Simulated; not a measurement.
Reaction (ligand exchange at the Si–C bond): `C[CH]([SiH3])[SnH3]` + `NC([SiH3])S` → `NC([SiH3])S[SiH3]` + `C[CH2][SnH3]`

Computed with an electronic-structure code on PBE0-D4/def2-TZVP structures; ΔE is electronic, products minus reactants. CCSD(T)/CBS is the MP2 limit (def2-TZVPP, def2-QZVPP) plus CCSD(T) − MP2 in def2-TZVPP, frozen cores. Elements past krypton have def2 core potentials. For Sn outer-core shells are correlated without core-valence functions, which leaves a few kJ/mol of doubt a bond. Each species was taken in one conformer, which may not be the lowest.

`C[CH]([SiH3])[SnH3]`:

```xyz
14

C     0.870   -0.461   -1.295
C     0.206    0.427   -0.240
Si    1.032    0.289    1.431
Sn   -1.906    0.000   -0.098
H     1.930   -0.213   -1.416
H     0.399   -0.358   -2.277
H     0.819   -1.519   -1.021
H     0.256    1.478   -0.545
H     2.482    0.625    1.341
H     0.915   -1.104    1.943
H     0.391    1.207    2.413
H    -2.691    1.113    0.933
H    -2.126   -1.587    0.500
H    -2.576    0.102   -1.669
```

`NC([SiH3])S`:

Cartesian coordinates in Å:
```
N 0.806 -0.658 1.116
C -0.027 0.361 0.509
Si 0.037 0.247 -1.378
S -1.751 0.200 1.043
H 1.779 -0.529 0.867
H 0.726 -0.637 2.127
H 0.208 1.395 0.811
H -0.641 1.428 -1.969
H -0.633 -1.006 -1.809
H 1.457 0.220 -1.836
H -1.960 -1.021 0.519
```

`NC([SiH3])S[SiH3]`:

Cartesian coordinates in Å:
```
N -0.683 0.786 1.916
C -0.394 0.284 0.612
Si -1.085 -1.461 0.385
S 1.450 0.213 0.247
Si 1.475 0.678 -1.825
H -0.314 1.717 2.062
H -0.328 0.184 2.648
H -0.829 0.959 -0.131
H -0.699 -1.981 -0.950
H -2.568 -1.460 0.509
H -0.502 -2.313 1.455
H 0.869 -0.396 -2.656
H 0.711 1.932 -2.069
H 2.898 0.857 -2.202
```

`C[CH2][SnH3]`:

Cartesian coordinates in Å:
```
C -0.260 1.293 -0.735
C -0.473 0.423 0.495
Sn 0.539 -1.471 0.376
H 0.797 1.520 -0.892
H -0.626 0.806 -1.643
H -0.787 2.248 -0.644
H -0.116 0.925 1.398
H -1.535 0.214 0.649
H 2.221 -1.214 0.198
H -0.025 -2.340 -0.986
H 0.265 -2.404 1.783
```

```csv
species,CCSD(T)/CBS(def2) energy (Eh)
`C[CH]([SiH3])[SnH3]`,-585.20132
`NC([SiH3])S`,-783.80261
`NC([SiH3])S[SiH3]`,-1074.10495
`C[CH2][SnH3]`,-294.92046
```

(1) Work out ΔE.

Largest T1 diagnostic among the species: 0.012.

Results:

(1) ΔE = (-1074.10495) + (-294.92046) − (-585.20132) − (-783.80261) = -0.02148 Eh = -0.58 eV.

In def2-TZVPP, CCSD(T) changes the Hartree–Fock value by +0.08 eV (the triples alone add −0.01 eV) and MP2 changes it by +0.07 eV.

Wall-clock times of runs on species here (11 to 14 atoms): PBE0-D4/def2-TZVPP single point (4 runs), 1.6 to 4.5 s each on 2 to 4 threads, plus one NVIDIA H100 GPU for 2 of the runs; MP2/def2-QZVPP single point (4 runs), 3.7 to 30 s each on 2 to 4 threads, plus one NVIDIA H100 GPU for 2 of the runs; PBE0-D4/def2-TZVP relaxation (4 runs), 13 to 48 s each on 2 to 4 threads, plus one NVIDIA H100 GPU for 2 of the runs; CCSD(T)/def2-TZVPP single point (4 runs), 4.2 s to 2.4 min each on 2 to 4 threads, plus one NVIDIA H100 GPU for 2 of the runs; PBE0-D4/def2-TZVP vibrational analysis, 83 s on 4 threads. They ran on various AMD EPYC and Arm Neoverse processors. The hosts and some GPUs were shared with other jobs. The program was a development build.
